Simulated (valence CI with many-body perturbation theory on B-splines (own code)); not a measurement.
E1 line list for Th LXXVIII

Computed by relativistic CI+MBPT: three valence electrons over a frozen Dirac-Fock core [Ne], radial functions for each j: 11 s, 11 p, 10 d, 8 f, 5 g, 2 h, with the one-electron correlation potential Σ1, the two-electron term Σ2, the three-electron term Σ3, Breit, model QED; selected CI, second order for the rest, scaled by the run's own slope (own B-spline code, finite nucleus).

No measured spectrum was set against this ion. As an estimate, large intervals hold to a few tenths of a per cent, small ones and those within an open d or f shell to about a per cent.

Lines 1 to 50 of 579 in falling wavelength, among levels below 394.27 Ry, chosen from the strongest by gf and those to the six lowest levels. Wavelengths and rates use the calculated energies. Electric multipoles are in the length gauge, E1 and E2 with the static RPA response of the core. Weak lines are less certain than strong ones. Lines between different terms over intervals too small for the method are left out, as are lines whose strength nearly cancels. The highest levels of a list are the least certain.

Levels are named by their leading jj configuration (3d3/2^4 stands for four electrons in 3d with j = 3/2), which in mixed levels can hold well under half, so a name can repeat and another be missing. Letters in brackets count levels of one name in rising energy.

| λ vac (Å) | Upper | Lower | A (s⁻¹) | S (a.u.) |
| --- | --- | --- | --- | --- |
| 129.8 | (3s 3p1/2 4p1/2) J=1/2 [a] | (3s 3p1/2 4s) J=1/2 [a] | 1.74e+10 | 3.76e-02 |
| 129.3 | (3s 3p1/2 4p1/2) J=3/2 | (3s 3p1/2 4s) J=3/2 | 1.12e+10 | 4.78e-02 |
| 119.9 | (3s^2 4p1/2) J=1/2 | (3s^2 4s) J=1/2 | 2.37e+10 | 4.03e-02 |
| 105.7 | (3s 3p1/2 4p1/2) J=1/2 [b] | (3s 3p1/2 4s) J=3/2 | 3.08e+10 | 3.59e-02 |
| 64.46 | (3s 3p1/2 3p3/2) J=3/2 [a] | (3s^2 3p3/2) J=3/2 | 3.32e+09 | 1.76e-03 |
| 61.82 | (3p1/2 3d3/2 3d5/2) J=9/2 | (3s 3d3/2 3d5/2) J=7/2 [b] | 2.44e+10 | 2.85e-02 |
| 61.37 | (3p1/2 3p3/2 3d5/2) J=9/2 | (3s 3p3/2 3d5/2) J=7/2 [b] | 1.57e+10 | 1.80e-02 |
| 57.99 | (3p1/2 3d3/2 3d5/2) J=7/2 [a] | (3s 3d3/2 3d5/2) J=5/2 [a] | 2.25e+10 | 1.73e-02 |
| 57.26 | (3s 3p1/2 3p3/2) J=5/2 | (3s^2 3p3/2) J=3/2 | 2.61e+10 | 1.45e-02 |
| 57.08 | (3s 3p1/2 3d5/2) J=7/2 | (3s^2 3d5/2) J=5/2 | 4.00e+10 | 2.93e-02 |
| 56.07 | (3p1/2 3d5/2^2) J=9/2 | (3s 3d5/2^2) J=7/2 | 5.72e+10 | 4.97e-02 |
| 54.94 | (3p1/2 3d5/2^2) J=5/2 | (3s 3d5/2^2) J=3/2 | 4.78e+10 | 2.35e-02 |
| 53.22 | (3p1/2 3p3/2 3d3/2) J=7/2 | (3s 3p3/2 3d3/2) J=7/2 | 3.02e+10 | 1.80e-02 |
| 53.10 | (3s 3p1/2^2) J=1/2 | (3s^2 3p1/2) J=1/2 | 6.87e+10 | 1.02e-02 |
| 53.05 | (3p1/2 3p3/2 3d5/2) J=5/2 [a] | (3s 3p3/2 3d5/2) J=3/2 [a] | 4.22e+10 | 1.86e-02 |
| 51.83 | (3s 3p1/2 3p3/2) J=3/2 [b] | (3s^2 3p3/2) J=3/2 | 4.44e+10 | 1.22e-02 |
| 51.76 | (3p1/2 3d5/2^2) J=3/2 | (3s 3d5/2^2) J=5/2 | 7.22e+10 | 1.98e-02 |
| 51.68 | (3p1/2^2 3p3/2) J=3/2 | (3s 3p1/2 3p3/2) J=3/2 [b] | 6.03e+10 | 1.64e-02 |
| 51.40 | (3p1/2^2 3d5/2) J=5/2 | (3s 3p1/2 3d5/2) J=3/2 | 5.75e+10 | 2.31e-02 |
| 51.20 | (3s 3p1/2 3d3/2) J=3/2 [a] | (3s 3p1/2 3p3/2) J=5/2 | 1.30e+10 | 3.45e-03 |
| 50.90 | (3p1/2 3d5/2^2) J=5/2 | (3s 3d5/2^2) J=5/2 | 5.30e+10 | 2.07e-02 |
| 50.80 | (3p1/2 3d5/2^2) J=7/2 | (3s 3d5/2^2) J=9/2 | 7.11e+10 | 3.68e-02 |
| 50.54 | (3p1/2 3p3/2 3d5/2) J=3/2 [a] | (3s 3p3/2 3d5/2) J=5/2 [a] | 6.80e+10 | 1.73e-02 |
| 50.48 | (3p1/2^2 3d5/2) J=5/2 | (3s 3p1/2 3d5/2) J=5/2 [b] | 5.83e+10 | 2.22e-02 |
| 50.20 | (3s 3p1/2 3d3/2) J=5/2 | (3s 3p1/2 3p3/2) J=3/2 [b] | 1.73e+10 | 6.49e-03 |
| 50.01 | (3p1/2 3d3/2 3d5/2) J=7/2 [b] | (3s 3d3/2 3d5/2) J=9/2 | 6.91e+10 | 3.41e-02 |
| 49.97 | (3p1/2 3p3/2^2) J=5/2 | (3s 3p3/2^2) J=5/2 | 4.20e+10 | 1.55e-02 |
| 49.73 | (3p1/2 3p3/2 3d5/2) J=5/2 [a] | (3s 3p3/2 3d5/2) J=5/2 [a] | 4.17e+10 | 1.52e-02 |
| 49.33 | (3p1/2 3d5/2^2) J=9/2 | (3s 3d5/2^2) J=9/2 | 4.66e+10 | 2.76e-02 |
| 49.14 | (3p1/2 3p3/2 3d5/2) J=7/2 [b] | (3s 3p3/2 3d5/2) J=7/2 [a] | 3.71e+10 | 1.74e-02 |
| 49.08 | (3p1/2 3p3/2 3d3/2) J=5/2 [a] | (3p1/2 3p3/2^2) J=5/2 | 4.92e+10 | 1.72e-02 |
| 48.50 | (3s 3p1/2 3p3/2) J=1/2 | (3s^2 3p3/2) J=3/2 | 5.33e+10 | 6.01e-03 |
| 48.22 | (3p1/2^2 3d3/2) J=3/2 | (3s 3p1/2 3d3/2) J=5/2 | 1.19e+11 | 2.63e-02 |
| 48.17 | (3p1/2 3p3/2 3d5/2) J=5/2 [b] | (3s 3p3/2 3d5/2) J=7/2 [a] | 5.87e+10 | 1.94e-02 |
| 47.98 | (3p1/2^2 3d5/2) J=5/2 | (3s 3p1/2 3d5/2) J=7/2 | 1.09e+11 | 3.56e-02 |
| 47.91 | (3p1/2 3p3/2^2) J=3/2 | (3s 3p3/2^2) J=5/2 | 8.96e+10 | 1.95e-02 |
| 47.85 | (3p1/2 3p3/2 3d5/2) J=7/2 [a] | (3s 3p3/2 3d5/2) J=9/2 | 8.36e+10 | 3.62e-02 |
| 47.34 | (3p1/2 3p3/2 3d3/2) J=5/2 [b] | (3s 3p3/2 3d3/2) J=7/2 | 9.15e+10 | 2.87e-02 |
| 47.21 | (3p1/2^2 3p3/2) J=3/2 | (3s 3p1/2 3p3/2) J=5/2 | 9.71e+10 | 2.02e-02 |
| 46.93 | (3p1/2^2 3d3/2) J=3/2 | (3p1/2^2 3p3/2) J=3/2 | 8.02e+10 | 1.64e-02 |
| 46.55 | (3s 3p1/2 3d3/2) J=3/2 [a] | (3s 3p1/2 3p3/2) J=3/2 [a] | 2.20e+10 | 4.39e-03 |
| 46.50 | (3p1/2 3p3/2 3d5/2) J=9/2 | (3s 3p3/2 3d5/2) J=9/2 | 5.88e+10 | 2.92e-02 |
| 45.97 | (3s 3p1/2 3d3/2) J=5/2 | (3s 3p1/2 3p3/2) J=5/2 | 1.57e+10 | 4.50e-03 |
| 43.85 | (3s 3p1/2 3d3/2) J=1/2 | (3s 3p1/2 3p3/2) J=3/2 [b] | 2.87e+09 | 2.39e-04 |
| 43.74 | (3p1/2 3d3/2 3d5/2) J=9/2 | (3p1/2 3p3/2 3d5/2) J=9/2 | 4.81e+10 | 1.99e-02 |
| 43.23 | (3p1/2^2 3p3/2) J=3/2 | (3s 3p1/2 3p3/2) J=3/2 [a] | 1.10e+10 | 1.75e-03 |
| 41.78 | (3s 3p1/2 3d3/2) J=3/2 [b] | (3s 3p1/2 3p3/2) J=3/2 [b] | 3.27e+09 | 4.71e-04 |
| 39.33 | (3d3/2 3d5/2^2) J=11/2 | (3p3/2 3d5/2^2) J=11/2 | 3.40e+10 | 1.22e-02 |
| 38.81 | (3s 3p1/2 3d3/2) J=3/2 [b] | (3s 3p1/2 3p3/2) J=5/2 | 1.39e+10 | 1.60e-03 |
| 37.61 | (3s 3p1/2 3d3/2) J=1/2 | (3s 3p1/2 3p3/2) J=3/2 [a] | 8.95e+09 | 4.70e-04 |

Time and hardware: a run of the calculation behind this needed 54 s (wall time) on one thread of Arm Neoverse V2. The host was shared, so the time is rough.
